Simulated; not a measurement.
All-electron atom: O2+ in [He] 2s2 2p2 (the NIST ground configuration). Method: non-relativistic Kohn-Sham, LDA (Slater exchange, Perdew-Wang correlation), spin-unpolarised, spherical densities, point nucleus; computed with a radial shooting solver on a logarithmic mesh with Libxc functionals.

Local quantities along the radius. ELF = 1/(1 + alpha^2) is the electron localisation function; alpha = (tau - tau_W)/tau_unif compares the Pauli kinetic energy density with that of the uniform gas.

r (bohr)    ELF     alpha
0.01153   1.000  0.002509
0.01408   1.000  0.002653
0.01733   1.000  0.002849
0.02117   1.000  0.003101
0.02586   1.000  0.003442
0.03158   1.000  0.003913
0.03889   1.000  0.004615
0.0475    1.000  0.005617
0.05801   1.000  0.007156
0.07142   1.000  0.009777
0.08724   1.000   0.01417
0.1066    1.000   0.02238
0.1312    0.998   0.04014
0.1602    0.994   0.07966
0.1957    0.968    0.1810
0.239     0.821    0.4672
0.2943    0.367     1.314
0.3595    0.112     2.819
0.4391    0.095     3.088
0.5406    0.278     1.610
0.6603    0.644    0.7428
0.8064    0.830    0.4523
0.9929    0.876    0.3764
1.213     0.861    0.4015
1.481     0.784    0.5248
1.809     0.584    0.8436
2.228     0.245     1.754
2.721     0.046     4.573
3.323     0.004     15.70

On this mesh the ELF has minima near r = 0.40 bohr, which separate the shells, and maxima near 0.99 (0.88).

Run time: the calculation behind this needed 0.03 s of wall time on one thread (processor not recorded).
